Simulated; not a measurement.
Species: the oxygen ion O2+. Configuration: [He] 2s1 2p2 3s1 (not the ground configuration). Calculated with a radial shooting solver on a logarithmic mesh with Libxc functionals: scalar-relativistic Kohn-Sham, BLYP, spin-polarised, spherical densities, point nucleus; open shells are filled with parallel spins first.

Normalised radial functions P(r) = r R(r), r in bohr:

```
   r/bohr * 1s up, o 2s up (the largest magnitude, 2.01, reaches the edge; | marks zero, & curves that meet)
  0.01408                             | o    *
  0.01775                             | o      *
  0.02239                             |  o       *
  0.02824                             |   o        *
  0.03561                             |   o           *
  0.04491                             |    o            *
  0.05664                             |     o              *
  0.07142                             |     o                 *
  0.09007                             |      o                  *
   0.1136                             |      o                   *
   0.1421                             |     o                    *
   0.1792                             |    o                    *
    0.226                             |  o                   *
    0.285                            o|                 *
   0.3595                         o   |            *
   0.4533                     o       |       *
   0.5717                 o           |    *
    0.721               o             | *
   0.9093               o             |*
    1.147                 o           *
    1.446                     o       *
    1.824                        o    *
    2.282                           o *
    2.877                            o*
    3.629                             &
    4.576                             &
    5.771                             &
    7.278                             &
    9.179                             &
```

1s up: eigenvalue -574.68 eV, 0 radial nodes, <r> = 0.199 bohr, 90 % of the charge inside 0.357 bohr. 2s up: eigenvalue -70.875 eV, 1 radial node at r = 0.274 bohr, <r> = 0.978 bohr, 90 % of the charge inside 1.52 bohr.

Run time: the run behind this took 0.1 s on one thread of Arm Neoverse N1. The host was shared with other jobs.
